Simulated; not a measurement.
A set of 12 reactions (ligand exchange), with CCSD(T)/CBS values in kJ/mol:

```json
{"reaction": "`[CH3][Ge]([F])([F])[F]` + H–F → `[F][Ge]([F])([F])[F]` + CH₄", "ΔE": "-29.6"}
{"reaction": "`BC1C=CN1` + `O[SiH2]S` → `BO[SiH2]S` + `C1=CNC1`", "ΔE": "-103.9"}
{"reaction": "`CC(C)(C)[NH][InH2]` + `C=N` → `C=[N][InH2]` + `CC(C)(C)N`", "ΔE": "32.4"}
{"reaction": "`[CH3][AlH][SH]` + H₂Te → `[CH3][AlH][TeH]` + H₂S", "ΔE": "-6.4"}
{"reaction": "`C=C([SiH3])Br` + `[NH2][SbH][OH]` → `[OH][SbH][NH][SiH3]` + `C=CBr`", "ΔE": "-55.8"}
{"reaction": "`N[Si](O)(Cl)Br` + CH₃OH → `CO[Si](O)(Cl)Br` + NH₃", "ΔE": "-49.1"}
{"reaction": "`O=CO[SiH2][SiH2]O` + NH₃ → `N[SiH2]OC=O` + `O[SiH3]`", "ΔE": "-59.3"}
{"reaction": "`N[SiH2]N[SiH](N)O` + `N[SiH](O)S` → `N[SiH2]S[SiH](N)O` + `N[SiH](N)O`", "ΔE": "-7.5"}
{"reaction": "`F[SiH2]N[SiH2][SiH3]` + H–F → `F[SiH2][SiH3]` + `N[SiH2]F`", "ΔE": "-69.3"}
{"reaction": "`[NH2][Y]([OH])[OH]` + NH₃ → `[NH2][Y]([NH2])[OH]` + H₂O", "ΔE": "78.6"}
{"reaction": "`C[O][Al]([OH])[F]` + CH₃NH₂ → `C[NH][Al]([OH])[F]` + CH₃OH", "ΔE": "39.5"}
{"reaction": "`C[O][Al]([OH])[F]` + NH₃ → `[NH2][Al]([OH])[F]` + CH₃OH", "ΔE": "42.0"}
```

Computed with an electronic-structure code on PBE0-D4/def2-TZVP structures; ΔE is electronic, products minus reactants. CBS: MP2 limit from def2 TZ/QZ plus the TZ coupled-cluster correction, frozen cores. This one scheme is used for every species. Functionals use def2-TZVPP. Elements past krypton have def2 core potentials. For Br, Ge, In, Sb, Te, Y outer-core shells are correlated without core-valence functions, which leaves a few kJ/mol of doubt a bond. Scalar relativity is left out up to krypton. Each species was taken in one conformer, which may not be the lowest.

(1) Give the mean, mean absolute and largest difference (level minus CCSD(T)/CBS, kJ/mol) for: PBE-D4, PBE0-D4, ωB97X-V, ωB97M-V, B2PLYP, PBE, r2SCAN, PBE0, MP2/def2-TZVPP, SCS-MP2/def2-TZVPP, CCSD/def2-TZVPP, HF/def2-QZVPP, MP2/def2-QZVPP, CCSD/CBS(def2). (Best estimate.)

The largest T1 diagnostic in the set is 0.015, for `O=CO[SiH2][SiH2]O` (customary mark 0.02).

CCSD(T)/CBS is a level of theory with its own doubt, and the functionals carry their triple-zeta basis error, so these figures describe this set and don't rank the functionals.

Answers

(1) The calculation gave: 
```json
{"level": "PBE-D4", "mean": "3.1", "mean absolute": "7.3", "largest": "24.0"}
{"level": "PBE0-D4", "mean": "1.6", "mean absolute": "5.4", "largest": "15.5"}
{"level": "ωB97X-V", "mean": "-1.1", "mean absolute": "3.7", "largest": "-12.4"}
{"level": "ωB97M-V", "mean": "-0.9", "mean absolute": "3.5", "largest": "-9.1"}
{"level": "B2PLYP", "mean": "-2.4", "mean absolute": "5.4", "largest": "-15.2"}
{"level": "PBE", "mean": "1.7", "mean absolute": "8.2", "largest": "22.8"}
{"level": "r2SCAN", "mean": "-0.4", "mean absolute": "6.2", "largest": "-16.3"}
{"level": "PBE0", "mean": "0.3", "mean absolute": "6.0", "largest": "14.7"}
{"level": "MP2/def2-TZVPP", "mean": "-0.5", "mean absolute": "3.7", "largest": "11.5"}
{"level": "SCS-MP2/def2-TZVPP", "mean": "-2.7", "mean absolute": "4.9", "largest": "-16.4"}
{"level": "CCSD/def2-TZVPP", "mean": "-2.0", "mean absolute": "4.4", "largest": "-12.2"}
{"level": "HF/def2-QZVPP", "mean": "-10.8", "mean absolute": "16.8", "largest": "-47.9"}
{"level": "MP2/def2-QZVPP", "mean": "-0.3", "mean absolute": "3.4", "largest": "12.0"}
{"level": "CCSD/CBS(def2)", "mean": "-1.3", "mean absolute": "2.3", "largest": "-8.8"}
```

Wall times of runs on species here (2 to 18 atoms): PBE-D4/def2-TZVPP single point (41 runs), 0.2 to 39 s each on 2 to 4 threads, plus one NVIDIA H100 GPU for 5 of the runs; B97M-V/def2-TZVPP single point (32 runs), 0.45 to 15 s each on 2 to 4 threads, plus one NVIDIA H100 GPU for one of the runs; wB97M-V/def2-TZVPP single point (41 runs), 0.55 to 21 s each on 2 to 4 threads, plus one NVIDIA H100 GPU for 5 of the runs; CCSD(T)/def2-QZVPP single point (11 runs), 0.75 to 87 s each on 2 threads, plus one NVIDIA H100 GPU for 3 of the runs; PBE0-D4/def2-TZVP relaxation (41 runs), 0.6 s to 3 min each on 2 to 4 threads, plus one NVIDIA H100 GPU for 6 of the runs; PBE0-D4/def2-TZVP vibrational analysis (31 runs), 0.8 s to 5.1 min each on 2 to 4 threads, plus one NVIDIA H100 GPU for one of the runs. They ran on various AMD EPYC, Arm Neoverse and Intel Xeon processors (where recorded). Some hosts and some GPUs were shared, and the program was a development build.
